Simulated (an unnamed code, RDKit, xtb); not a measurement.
System: 2-methylpropane-1-selenol, C4H10Se, charge 0, multiplicity 1. SMILES: C(C)(C)C[SeH]

Atoms: C1, C2, C3, C4, Se5, H6, H7, H8, H9, H10, H11, H12, H13, H14, H15. Bonds: C1-C2, C1-H6, C1-H7, C1-H8, C2-C3, C2-C4, C2-H9, C3-H10, C3-H11, C3-H12, C4-Se5, C4-H13, C4-H14, Se5-H15.

Optimised bond lengths (Å) and angles (degrees) at several levels: GFN-FF with xtb; UFF with RDKit; HF/def2-TZVP with the unnamed code; PBE/def2-TZVP with the unnamed code; r2SCAN/def2-TZVP with the unnamed code; B3LYP-D3(BJ)/def2-TZVP with the unnamed code; PBE0/def2-TZVP with the unnamed code.

| coordinate | GFN-FF | UFF | HF/def2-TZVP | PBE/def2-TZVP | r2SCAN/def2-TZVP | B3LYP-D3(BJ)/def2-TZVP | PBE0/def2-TZVP |
|---|---|---|---|---|---|---|---|
| C1-C2 | 1.532 | 1.534 | 1.530 | 1.535 | 1.529 | 1.531 | 1.524 |
| C1-H6 | 1.091 | 1.111 | 1.084 | 1.100 | 1.093 | 1.092 | 1.093 |
| C1-H7 | 1.090 | 1.111 | 1.086 | 1.102 | 1.095 | 1.093 | 1.094 |
| C2-C3 | 1.528 | 1.535 | 1.528 | 1.532 | 1.526 | 1.529 | 1.522 |
| C2-C4 | 1.531 | 1.539 | 1.530 | 1.530 | 1.524 | 1.526 | 1.521 |
| C2-H9 | 1.105 | 1.112 | 1.087 | 1.104 | 1.098 | 1.095 | 1.097 |
| C3-H11 | 1.091 | 1.110 | 1.083 | 1.100 | 1.093 | 1.091 | 1.093 |
| C4-Se5 | 1.931 | 1.952 | 1.969 | 1.991 | 1.980 | 1.988 | 1.967 |
| C2-C1-H6 | 111.5 | 110.2 | 110.7 | 110.8 | 110.7 | 110.7 | 110.8 |
| C2-C1-H7 | 110.6 | 110.7 | 111.1 | 110.9 | 110.7 | 110.8 | 110.9 |
| C2-C1-H8 | 111.6 | 110.2 | 111.4 | 111.6 | 111.6 | 111.5 | 111.6 |
| H6-C1-H7 | 107.5 | 108.9 | 107.7 | 107.6 | 107.7 | 107.7 | 107.6 |
| H6-C1-H8 | 107.9 | 107.9 | 107.9 | 107.9 | 108.0 | 108.0 | 107.9 |
